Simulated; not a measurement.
Relaxation of Nb(CH2)(SMe)3 (C4H11NbS3) (charge 0, singlet) with RKS PBE-D4/def2-SVP.

Positions (Å) and forces (eV/Å) at steps 16, 18, 19, 21 of 21:

```xyz
19
step=16 energy=-38354.3660 eV
Nb    0.240   -0.389    0.624    0.005    0.009   -0.003
C    -0.165    0.641    2.170   -0.008   -0.005   -0.011
H     0.818    1.193    2.074    0.008    0.006    0.002
H    -0.776    0.953    3.032   -0.001   -0.001    0.009
S     2.502   -1.032    0.824   -0.004   -0.010   -0.024
C     2.700   -1.786   -0.851    0.025   -0.023   -0.018
H     1.746   -2.211   -1.232    0.050    0.023    0.014
H     3.437   -2.610   -0.763   -0.053    0.046   -0.010
H     3.076   -1.022   -1.560   -0.022   -0.044    0.036
S    -0.004    1.082   -1.206   -0.004    0.005    0.002
C    -0.032    2.845   -0.698   -0.001   -0.009    0.002
H    -0.743    2.991    0.136    0.002    0.001   -0.003
H    -0.343    3.450   -1.571    0.000   -0.001    0.003
H     0.982    3.158   -0.385   -0.005    0.001   -0.001
S    -1.210   -2.216    0.226   -0.012    0.011    0.002
C    -2.813   -1.375   -0.147    0.019   -0.009    0.001
H    -3.232   -0.916    0.768    0.000    0.000   -0.006
H    -3.509   -2.155   -0.513    0.002    0.004    0.001
H    -2.674   -0.602   -0.927    0.000   -0.003    0.003
19
step=18 energy=-38354.3669 eV
Nb    0.262   -0.374    0.622    0.034   -0.034    0.031
C    -0.138    0.646    2.175   -0.014    0.062   -0.025
H     0.835    1.217    2.071   -0.012   -0.019   -0.003
H    -0.750    0.957    3.038    0.012   -0.023    0.013
S     2.518   -1.035    0.820   -0.011    0.003    0.014
C     2.686   -1.810   -0.845    0.032   -0.048   -0.061
H     1.707   -2.141   -1.253    0.046    0.018    0.016
H     3.336   -2.704   -0.742   -0.046    0.064   -0.004
H     3.152   -1.088   -1.544   -0.024   -0.041    0.030
S     0.000    1.097   -1.205   -0.007    0.009   -0.004
C    -0.071    2.856   -0.687   -0.002    0.010   -0.003
H    -0.777    2.977    0.155    0.004    0.004   -0.001
H    -0.407    3.459   -1.553    0.000   -0.006    0.001
H     0.938    3.195   -0.383   -0.004    0.001    0.002
S    -1.187   -2.206    0.245    0.010   -0.004   -0.005
C    -2.782   -1.374   -0.165   -0.015    0.006    0.002
H    -3.210   -0.890    0.732    0.000    0.001   -0.003
H    -3.476   -2.161   -0.518   -0.006   -0.005   -0.001
H    -2.635   -0.621   -0.964    0.002    0.001    0.000
19
step=19 energy=-38354.3674 eV
Nb    0.263   -0.371    0.622   -0.005    0.011   -0.008
C    -0.138    0.652    2.174    0.009    0.000    0.036
H     0.838    1.218    2.072   -0.007   -0.008   -0.005
H    -0.735    0.940    3.055    0.005    0.001   -0.025
S     2.519   -1.034    0.820    0.001    0.002    0.015
C     2.688   -1.813   -0.843    0.016   -0.037   -0.047
H     1.708   -2.134   -1.257    0.041    0.014    0.012
H     3.327   -2.713   -0.735   -0.036    0.051   -0.003
H     3.165   -1.097   -1.541   -0.021   -0.032    0.026
S    -0.001    1.100   -1.204   -0.002    0.002   -0.002
C    -0.075    2.860   -0.689   -0.001    0.005    0.000
H    -0.781    2.983    0.153    0.003    0.001   -0.001
H    -0.412    3.460   -1.557    0.000   -0.005    0.001
H     0.933    3.202   -0.386   -0.004    0.000    0.001
S    -1.186   -2.203    0.244    0.002   -0.007    0.001
C    -2.784   -1.375   -0.168   -0.008    0.009   -0.002
H    -3.213   -0.888    0.728    0.003   -0.001   -0.003
H    -3.477   -2.164   -0.517    0.001   -0.003    0.001
H    -2.639   -0.624   -0.969    0.003   -0.001    0.002
19
step=21 energy=-38354.3677 eV
Nb    0.264   -0.371    0.622   -0.004   -0.004   -0.009
C    -0.135    0.651    2.174   -0.006   -0.001    0.007
H     0.843    1.211    2.069    0.003    0.006    0.002
H    -0.734    0.949    3.050    0.003    0.001   -0.002
S     2.519   -1.036    0.820    0.003   -0.001    0.003
C     2.691   -1.815   -0.844    0.002   -0.008   -0.008
H     1.712   -2.131   -1.260    0.006    0.003    0.002
H     3.325   -2.717   -0.732   -0.005    0.008    0.000
H     3.174   -1.102   -1.539   -0.003   -0.004    0.005
S    -0.003    1.103   -1.203   -0.001   -0.003    0.002
C    -0.079    2.862   -0.687    0.000    0.000    0.000
H    -0.784    2.983    0.156    0.000    0.001    0.000
H    -0.418    3.461   -1.554   -0.001   -0.001    0.000
H     0.929    3.205   -0.385   -0.001    0.001    0.000
S    -1.187   -2.202    0.243    0.003    0.002   -0.002
C    -2.785   -1.374   -0.169   -0.002    0.001   -0.001
H    -3.210   -0.882    0.726    0.000    0.001    0.000
H    -3.480   -2.164   -0.512    0.000   -0.001    0.001
H    -2.640   -0.628   -0.974    0.002    0.000    0.000
```

In the def2 sets Nb takes a core potential; there is no spin–orbit coupling. The restricted singlet is unstable towards broken spin symmetry in Hartree–Fock (as tested in another run); at PBE-D4/def2-SVP this wasn't settled.

Cost: the PBE-D4/def2-SVP relaxation behind this (19 atoms in its input) took 30 s of wall time on one NVIDIA H100 GPU, with 2 threads of AMD EPYC 7R13. Command: `dft run in.yaml --threads 2 --pin off --events-out ev --progress --plain --max-ram 32768MiB --backend cuda --devices 0, --max-vram 18GiB`. The host and GPU were shared, so the time is rough. The program was a development build.
